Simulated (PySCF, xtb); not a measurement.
C4H10BN, SMILES B(/N=C/C)(C)C.

GFN2-xTB run with xtb at its own geometry gives an orbital gap of 3.95 eV and a dipole moment of 1.81 D.

Geometry: B3LYP-D3(BJ)/def2-SVP. The structure was generated by enumeration; whether it is a known compound was not checked. The values are those of a single conformer.

Task: What does CAM-B3LYP/def2-TZVP (PySCF) give? (Estimate from the structure and the level; the computed values follow.)

Result: gap 9.52 eV (levels -8.59 and 0.94 eV), dipole 2.04 D.
